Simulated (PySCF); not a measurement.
Al(Et)(OH)(NH2) (C₂H₈AlNO), SMILES C[CH2][Al]([NH2])[OH]. Atoms are numbered in the order given.

```xyz
13

Al    -0.0886     0.0374     0.5327
C      0.1827    -0.9669    -1.1208
C      0.3679    -0.1125    -2.3765
H     -0.6967    -1.6270    -1.2445
H      1.0358    -1.6569    -0.9899
H      1.2744     0.5116    -2.3156
H     -0.4781     0.5763    -2.5262
H      0.4595    -0.7242    -3.2898
O     -0.9541     1.5070     0.4221
H     -1.1723     2.1115     1.1311
N      0.5168    -0.5393     2.0996
H      0.3914    -0.0897     2.9991
H      1.0495    -1.3934     2.2204
```
Charge 0, spin multiplicity 1.

Coordinates come from a PBE0-D3(BJ)/def2-SVP optimisation. The structure was generated by enumeration; whether it is a known compound was not checked. One conformer was computed; it need not be the lowest.

Method: B3LYP/def2-TZVP run with PySCF.

Atomic charges (e):

```json
[
 {"atom": "Al1", "meta-Löwdin": "(withheld)", "IAO": "1.20"},
 {"atom": "C2", "meta-Löwdin": "(withheld)", "IAO": "-0.63"},
 {"atom": "C3", "meta-Löwdin": "(withheld)", "IAO": "-0.39"},
 {"atom": "H4", "meta-Löwdin": "0.11", "IAO": "0.14"},
 {"atom": "H5", "meta-Löwdin": "0.11", "IAO": "0.14"},
 {"atom": "H6", "meta-Löwdin": "0.10", "IAO": "0.13"},
 {"atom": "H7", "meta-Löwdin": "0.11", "IAO": "0.14"},
 {"atom": "H8", "meta-Löwdin": "0.10", "IAO": "0.13"},
 {"atom": "O9", "meta-Löwdin": "-0.79", "IAO": "-0.83"},
 {"atom": "H10", "meta-Löwdin": "0.34", "IAO": "0.36"},
 {"atom": "N11", "meta-Löwdin": "-0.76", "IAO": "-0.90"},
 {"atom": "H12", "meta-Löwdin": "(withheld)", "IAO": "0.26"},
 {"atom": "H13", "meta-Löwdin": "(withheld)", "IAO": "0.26"}
]
```

Task: What belongs in the gaps? (An estimate is asked for; the answer gives what the named calculation found.)

Result: 
- Al1, meta-Löwdin: 1.02
- C2, meta-Löwdin: -0.49
- C3, meta-Löwdin: -0.30
- H12, meta-Löwdin: 0.23
- H13, meta-Löwdin: 0.23
